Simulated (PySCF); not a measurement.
Spinor energies of Db⁶²⁺ (dubnium, charge +62)

Start: [Kr] 4d7; 4d3/2 filled at m_j = -3/2, -1/2, +1/2, +3/2; 4d5/2 filled at m_j = +1/2, +3/2, +5/2. Calculated with PySCF 2.14 in an even-tempered Gaussian basis (16 s from 11 bohr⁻², ratio 2.8; 14 p from 15 bohr⁻², ratio 2.8; 9 d from 15 bohr⁻², ratio 2.8; 3 f from 59 bohr⁻², ratio 3): generalised Hartree-Fock with the X2C-1e Hamiltonian and a Gaussian nucleus; one run each with spin-orbit coupling (SO) switched off, then screened by Boettger's factors.

| spinor shell | electrons | ε, spin-free (eV) | ε, screened SO (eV) | weight of nominal j (screened SO) | rms radius, screened SO (bohr) |
| --- | --- | --- | --- | --- | --- |
| 1s1/2 | 2 | -165507.4 | -165308.8 | 1.000 | 0.0123 |
| 2s1/2 | 2 | -35729.7 | -35662.8 | 1.000 | 0.0500 |
| 2p1/2 | 2 | -28909.1 | -34658.0 | 1.000 | 0.0412 |
| 2p3/2 | 4 | -28909.1 | -27098.2 | 1.000 | 0.0526 |
| 3s1/2 | 2 | -12043.0 | -12018.8 | 1.000 | 0.127 |
| 3p1/2 | 2 | -10163.5 | -11563.6 | 1.000 | 0.120 |
| 3p3/2 | 4 | -10163.5 | -9698.6 | 1.000 | 0.142 |
| 3d3/2 | 4 | -8835.2 | -9036.8 | 1.000 | 0.121 |
| 3d5/2 | 6 | -8835.2 | -8684.1 | 1.000 | 0.127 |
| 4s1/2 | 2 | -5479.3 | -5470.3 | 1.000 | 0.264 |
| 4p1/2 | 2 | -4799.7 | -5270.9 | 1.000 | 0.260 |
| 4p3/2 | 4 | -4799.7 | -4639.8 | 1.000 | 0.297 |
| 4d3/2 | 4 | -4289.3 | -4352.9 | 0.999 | 0.279 |
| 4d5/2 | 3 | -4289.3 | -4238.2 | 0.999 | 0.288 |

```csv
quantity,spin-free,screened SO
E (hartree),-36336.88344,-36564.28231
M_J,9/2,9/2
⟨J²⟩,24.750,24.751
⟨L²⟩,12.000,17.020
⟨S²⟩,3.750,2.747
```

Each row is a mean over spinors that exchange with the open shell spreads, by up to 33.077 eV (4p3/2).

Breit and QED terms are absent; they matter most for the inner s and p1/2 levels.

Densities and radii are taken from the X2C orbitals without a picture-change correction, which distorts them close to the nucleus.

Without spin-orbit coupling the j labels of p, d and f shells carry no meaning; the spin-free column gives the mean over the occupied spinors of each nl shell.

Cost: of two timed runs behind this, the shorter took 7.5 s of wall time and the longer 16 s, on one thread of Arm Neoverse V2. The hosts were shared, so the times are rough. Work shared with other runs, such as the integrals, isn't counted.
